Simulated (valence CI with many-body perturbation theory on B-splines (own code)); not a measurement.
Results of a calculation; reference values are marked as such.
Hyperfine factors and g values of Pa⁸⁵⁺

Level of theory: relativistic CI+MBPT: four valence electrons over a frozen Dirac-Fock core [He], radial functions for each j: 11 s, 11 p, 9 d, 7 f, 5 g, 2 h, 1 i, with the one-electron correlation potential Σ1 (screened to all orders), the two-electron term Σ2, the three-electron term Σ3, Breit, model QED; selected single and double excitations, second order for the rest (own B-spline code, finite nucleus).

No measured spectrum was set against this ion. As an estimate, large intervals hold to a few tenths of a per cent, small ones and those within an open d or f shell to about a per cent. Among the levels kept, up to 310 cm⁻¹ of a level comes from second order outside the variational space, and about a tenth of that is noise between levels of different J, which matters for small intervals.

A/g_I is the dipole constant over the nuclear g factor μ/I (μ in nuclear magnetons, uniformly magnetised nucleus), B/Q the quadrupole constant per barn. Both hold the static response of the core; the bare values leave it out. Large factors of s and p1/2 electrons are usually good to 5 to 10 %; those of open d and f shells near neutrality can be off by tens of per cent, and small factors of p3/2, d and f electrons come from cancelling terms and can be off by a factor of two or in sign, in half-filled shells by more. B is blank for J = 1/2, where it vanishes, and for nearly pure S terms. Energies count from the lowest level. Levels with J = 0 are left out.

Levels are named by their leading jj configuration (3d3/2^4 stands for four electrons in 3d with j = 3/2), which in mixed levels can hold well under half, so a name can repeat and another be missing. Letters in brackets count levels of one name in rising energy.

```
                     Level  E (× 10³ cm⁻¹)      g  A/g_I (MHz)  A/g_I bare  B/Q (MHz/b)  B/Q bare
    (2s^2 2p1/2 2p3/2) J=1           30482  1.451     -3610000    -3550000      1720000   1720000
    (2s^2 2p1/2 2p3/2) J=2           30617  1.107      6940000     6950000      3340000   3340000
    (2s 2p1/2^2 2p3/2) J=2           33976  1.453     1.76e+07    1.75e+07      3370000   3370000
    (2s 2p1/2^2 2p3/2) J=1           34926  1.106    -1.44e+07   -1.42e+07      1840000   1840000
        (2s^2 2p3/2^2) J=2           61480  1.274      1680000     1710000        99300     99400
(2s 2p1/2 2p3/2^2) J=2 [a]           64189  1.529     1.20e+07    1.20e+07       300000    300000
    (2s 2p1/2 2p3/2^2) J=3           64562  1.270     1.59e+07    1.58e+07        -8930     -8980
(2s 2p1/2 2p3/2^2) J=1 [a]           65574  1.288    -1.86e+07   -1.83e+07      -686000   -687000
(2s 2p1/2 2p3/2^2) J=2 [b]           65616  1.022     -1630000    -1520000      -210000   -210000
(2s 2p1/2 2p3/2^2) J=1 [b]           65671  1.256     4.32e+07    4.29e+07       436000    436000
     (2p1/2^2 2p3/2^2) J=2           69309  1.281      1580000     1650000        96700     96800
          (2s 2p3/2^3) J=2           95838  1.425     1.78e+07    1.77e+07     -3490000  -3490000
          (2s 2p3/2^3) J=1           96780  1.126    -1.45e+07   -1.43e+07     -1600000  -1600000
       (2p1/2 2p3/2^3) J=1          100040  1.451     -3730000    -3620000     -1720000  -1720000
       (2p1/2 2p3/2^3) J=2          100170  1.101      6920000     6950000     -3530000  -3540000
       (2s^2 2p1/2 3s) J=1          139040  1.277     2.11e+07    2.10e+07       -19500    -19600
    (2s^2 2p1/2 3p1/2) J=1          140010  0.609     1.50e+07    1.49e+07        -4420     -4430
       (2s 2p1/2^2 3s) J=1          142280  1.963     4.26e+07    4.22e+07         4920      4930
    (2s 2p1/2^2 3p1/2) J=1          143370  1.296     3.65e+07    3.61e+07        -8090     -8090
    (2s^2 2p1/2 3p3/2) J=2          149270  1.129      6100000     6100000      1080000   1080000
    (2s^2 2p1/2 3p3/2) J=1          149280  1.491     -5050000    -5020000       544000    544000
    (2s^2 2p1/2 3d3/2) J=2          149940  0.727      5960000     5940000       213000    214000
    (2s^2 2p1/2 3d3/2) J=1          150170  0.822     -5350000    -5330000       100000    101000
    (2s^2 2p1/2 3d5/2) J=2          152220  1.299     -1190000    -1200000       297000    298000
    (2s^2 2p1/2 3d5/2) J=3          152280  1.079      3910000     3900000       205000    206000
    (2s 2p1/2^2 3p3/2) J=2          152590  1.449     1.44e+07    1.43e+07       955000    956000
    (2s 2p1/2^2 3p3/2) J=1          152620  1.146    -1.59e+07   -1.57e+07       549000    549000
    (2s 2p1/2^2 3d3/2) J=1          153230  0.478    -1.62e+07   -1.60e+07        98800     99400
    (2s 2p1/2^2 3d3/2) J=2          153270  1.077     1.67e+07    1.65e+07       193000    194000
    (2s 2p1/2^2 3d5/2) J=3          155480  1.308     1.11e+07    1.10e+07       198000    199000
    (2s 2p1/2^2 3d5/2) J=2          155650  1.041    -1.08e+07   -1.07e+07       161000    162000
```

Task: Take the isotope of mass number 231, with I = 3/2, μ = 1.99 μN, leaving out the quadrupole term. What is the hyperfine structure of (2s 2p1/2 2p3/2^2) J=1 [a]?

Result: From the table A = -2.47e+07 MHz. Shifts from the centre of gravity in MHz: F = 1/2: 6.18e+07, F = 3/2: 2.47e+07, F = 5/2: -3.70e+07.

Cost: the calculation behind this took 3.1 min of wall time on one thread of Arm Neoverse V2. The host was shared with other jobs.
